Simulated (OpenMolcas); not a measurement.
OpenMolcas timings: doublet CH3F3Si+

The species is CH3F3Si+ (8 atoms), meant as a doublet with charge +1. As SMILES of the parent species, `C[Si](F)(F)F`. The shape is that of a PBE0-D4/def2-TZVP optimisation. That shape belongs to the parent species and isn't relaxed for this state.

```csv
atom,x (Å),y (Å),z (Å)
C,-0.8053,-0.1827,0.5240
Si,0.7028,0.1415,-0.4564
F,1.9734,-0.5472,0.1792
F,0.5694,-0.4030,-1.9324
F,1.0140,1.6860,-0.5578
H,-1.0022,-1.2552,0.5795
H,-0.6903,0.1999,1.5401
H,-1.6698,0.3037,0.0679
```

Program: OpenMolcas 26.06. Hardware: 1 thread of Arm Neoverse V1, shared host, so times are rough. Two-electron integrals are exact unless an approximation is named.

Q: Estimate their order by wall time, quickest first.
A. energy at UHF/3-21G
B. energy at USVWN5/6-31G* (spherical functions), grid UltraFine
C. energy at ROMP2/6-31G* (spherical functions), 9 core orbitals frozen

A: A (3.6 s), C (11 s), B (39 s).
